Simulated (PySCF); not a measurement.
These are B3LYP-D3(BJ)/def2-TZVP // TPSS-D3(BJ)/def2-SVP (PySCF 2.14.0) values and carry that method's errors. Gas-phase values, no solvent. One relaxed conformer stands for a flexible species; it need not be the lowest. B3LYP has the VWN-RPA correlation part, as in Gaussian. 

Reference species: [Ta(OH)5] (neutral, multiplicity 1).

| Property | Value |
|---|---|
| mean distance from the central atom to its bonded neighbours | 1.938 Å |
| coordination number | 5 |
| LUMO | -1.19 eV |
| HOMO | -8.30 eV |

Changed species: [Ta(OH)2(CH3)3] (3 of 5 OH replaced by CH3; the reference has 0 of 5 OH replaced by CH3).

**Question.** Give the shifts of the mean distance from the central atom to its bonded neighbours, coordination number, LUMO and HOMO.

**Answer.** the mean distance from the central atom to its bonded neighbours rises by 0.151 Å, to 2.089 Å; the coordination number hardly moves; the LUMO decreases by 0.07 eV, to -1.26 eV; the HOMO goes up by 1.45 eV, to -6.85 eV.
